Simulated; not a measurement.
Species: Cs II. Configuration: [Kr] 4d10 5s2 5p(1/2: 1, 3/2: 4) 6s1 (not the ground configuration).

Calculated with a radial shooting solver on a logarithmic mesh with Libxc functionals: Dirac Kohn-Sham, PBE, spin-unpolarised, spherical densities, finite nucleus; Fermi nuclear charge, rms radius 4.8041 fm.

Energy parts (eV):
part                      energy
total                 -211957.02
kinetic                225699.28
electron-nucleus      -514842.54
Hartree                 82419.15
exchange-correlation    -5232.91

Orbitals (lengths in bohr, moments of r in powers of bohr):
orbital  occ.  eigenvalue (eV)   <1/r>      <r^2>
1s1/2       2        -35779.44   59.40  0.0009251
2s1/2       2        -5619.471   13.92    0.01477
2p1/2       2        -5287.415   13.90    0.01089
2p3/2       4        -4935.144   12.73    0.01216
3s1/2       2        -1176.797   4.989     0.1021
3p1/2       2        -1038.059   4.901    0.09686
3p3/2       4        -970.5481   4.611     0.1047
3d3/2       4        -726.7465   4.470    0.08709
3d5/2       6        -712.4141   4.396    0.08935
4s1/2       2        -230.6857   2.035     0.5448
4p1/2       2        -180.8875   1.928     0.5908
4p3/2       4        -167.1113   1.834     0.6365
4d3/2       4         -86.1181   1.600     0.8011
4d5/2       6         -83.8286   1.577     0.8210
5s1/2       2         -36.2901  0.7708      3.287
5p1/2       1         -23.7833  0.6697      4.304
5p3/2       4         -21.9958  0.6385      4.679
6s1/2       1          -7.3612  0.2831      22.32

The highest occupied level is 6s1/2 at -7.361 eV. The electron density at the nucleus is 2.963e+05 e/bohr^3.

Cost: the run behind this took 0.12 s on one thread (processor not recorded).
